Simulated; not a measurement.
A set of 12 reactions (substitution), with CCSD(T)/CBS values in kJ/mol:

```json
{"reaction": "`CB(C)Cl` + `C[O][Sn]([OH])([F])[F]` → `C[O][Sn]([F])([F])[O]C` + `CBCl`", "ΔE": "113.8"}
{"reaction": "`c1ccc(CCc2ccccc2)cc1` + `CCS` → `CCSCc1ccccc1` + `Cc1ccccc1`", "ΔE": "7.1"}
{"reaction": "`CCC` + `CC[SeH]` → `CC[Se]C` + `CC`", "ΔE": "0.8"}
{"reaction": "`C=CCC(F)S` + `FC(F)(F)S` → `C=CCSC(F)(F)F` + `FCS`", "ΔE": "9.8"}
{"reaction": "`N#CCCCCC#N` + `O=CO` → `N#COC=O` + `CCCCC#N`", "ΔE": "121.0"}
{"reaction": "`C[S][Zn][NH2]` + `[SH][SnH]([Cl])[Cl]` → `C[S][SnH]([Cl])[Cl]` + `[NH2][Zn][SH]`", "ΔE": "-21.9"}
{"reaction": "`[GaH2][CH2][GeH3]` + H₂S → `S[CH2][GeH3]` + `[GaH3]`", "ΔE": "64.8"}
{"reaction": "`CN[CH2][SnH3]` + `[SiH3]S` → `CNCS[SiH3]` + `[SnH4]`", "ΔE": "14.7"}
{"reaction": "`C=C(C)CC(C)(C)C` + `CC(C)CO` → `CC(C)COC(C)(C)C` + `C=C(C)C`", "ΔE": "14.2"}
{"reaction": "`C=N/C=C/CF` + `C=N` → `C=NCF` + `C=CN=C`", "ΔE": "-0.7"}
{"reaction": "`CCC(=O)O` + H₂S → `CCC(=O)S` + H₂O", "ΔE": "26.9"}
{"reaction": "`CO[SiH](C)O` + `O[Si](O)(Cl)Cl` → `CO[Si](O)(Cl)Cl` + `C[SiH](O)O`", "ΔE": "-6.5"}
```

Isolated molecules relaxed with PBE0-D4/def2-TZVP; ΔE leaves out vibrations. CCSD(T)/CBS is the MP2 limit (def2-TZVPP, def2-QZVPP) plus CCSD(T) − MP2 in def2-TZVPP, frozen cores. This one scheme is used for every species. DFT in def2-TZVPP. Elements past krypton have def2 core potentials. For Ga, Ge, Se, Sn outer-core shells are correlated without core-valence functions, which leaves a few kJ/mol of doubt a bond. Scalar relativity is left out up to krypton. One conformer a species, not always the lowest.

Give the mean, mean absolute and largest difference (level minus CCSD(T)/CBS, kJ/mol) for: PBE-D4, r2SCAN-D4, PBE0-D4, ωB97X-V, B2PLYP, PBE0, MP2/def2-TZVPP, SCS-MP2/def2-TZVPP, CCSD/def2-TZVPP, HF/def2-QZVPP, MP2/def2-QZVPP, SCS-MP2/def2-QZVPP, HF/CBS(def2), CCSD/CBS(def2). (Estimate.)

The program gave:
```tsv
level	mean	mean absolute	largest
PBE-D4	-5.0	5.5	-15.0
r2SCAN-D4	-3.5	5.1	-14.4
PBE0-D4	-2.2	4.0	-12.2
ωB97X-V	-1.7	4.6	13.8
B2PLYP	-2.6	4.5	-9.8
PBE0	-2.2	5.1	-9.8
MP2/def2-TZVPP	0.9	1.9	5.8
SCS-MP2/def2-TZVPP	-0.3	1.9	4.3
CCSD/def2-TZVPP	1.2	2.6	11.5
HF/def2-QZVPP	-1.1	8.1	30.0
MP2/def2-QZVPP	0.8	2.3	6.8
SCS-MP2/def2-QZVPP	-0.4	1.1	-3.1
HF/CBS(def2)	-1.1	8.1	29.9
CCSD/CBS(def2)	1.0	1.3	4.9
```

The largest T1 diagnostic in the set is 0.017, for `N#COC=O` (customary mark 0.02).

CCSD(T)/CBS is a level of theory with its own doubt, and the functionals carry their triple-zeta basis error, so these figures describe this set and don't rank the functionals.

Wall times of runs on species here (3 to 28 atoms): PBE0-D4/def2-TZVPP single point (47 runs), 0.2 to 13 s each on 2 to 10 threads, plus one NVIDIA H100 GPU for 12 of the runs; wB97X-V/def2-TZVPP single point (47 runs), 0.45 to 17 s each on 2 to 10 threads, plus one NVIDIA H100 GPU for 12 of the runs; CCSD(T)/def2-QZVPP single point (9 runs), 1.4 s to 8 min each on 2 threads, plus one NVIDIA H100 GPU for 3 of the runs; PBE0-D4/def2-TZVP vibrational analysis (33 runs), 0.8 s to 3.3 min each on 2 to 4 threads, plus one NVIDIA H100 GPU for 6 of the runs. They ran on various AMD EPYC, Arm Neoverse and Intel Xeon processors (where recorded). Some hosts and some GPUs were shared, so the times are rough. The program was a development build.
